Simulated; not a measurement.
Spin states of [Ti(OH)4]+, started from a rough parent molecule geometry. Each multiplicity (2, 4) was relaxed separately from this start (or a copy with other small noise):

```xyz
9

Ti    -0.0246    -0.0790    -0.0586
O      1.3241    -0.3867    -1.0709
H      2.2978    -0.1569    -1.2250
O      0.5304     0.0714     1.6167
H      0.5792     0.8276     2.1889
O     -0.7255     1.3833    -0.4487
H     -1.2625     1.5172    -1.2706
O     -1.1644    -1.3236    -0.2013
H     -1.5546    -1.8535     0.4696
```

Charge 1. Energies are electronic, without zero-point terms. Only these multiplicities were tried. The multiplicity alone is fixed; the spatial state is the one that the search reached.

### Question
Give the order of the spin states from B3LYP (VWN5)/def2-TZVP (unrestricted).

### Answer
Doublet < quartet. The doublet lies lowest; the quartet follows 78.5 kcal/mol above it.

| state | ΔE (kcal/mol) | <S²> | point group | bonding | Hessian |
|---|---|---|---|---|---|
| doublet | 0.0 | 0.77 | C2 | same bonds, four-coordinate with largest angles of 119° and 116° | minimum |
| quartet | 78.5 | 3.78 | C1 | same bonds, four-coordinate with largest angles of 148° and 137° | minimum |

- doublet: distances Ti1–O2 1.897 Å, Ti1–O4 1.738 Å, Ti1–O6 1.897 Å, Ti1–O8 1.738 Å; angles at Ti1 76, 111, 111, 116, 116, 119°.
- quartet: distances Ti1–O2 1.875 Å, Ti1–O4 1.964 Å, Ti1–O6 1.920 Å, Ti1–O8 1.920 Å; angles at Ti1 73, 75, 114, 122, 137, 148°.
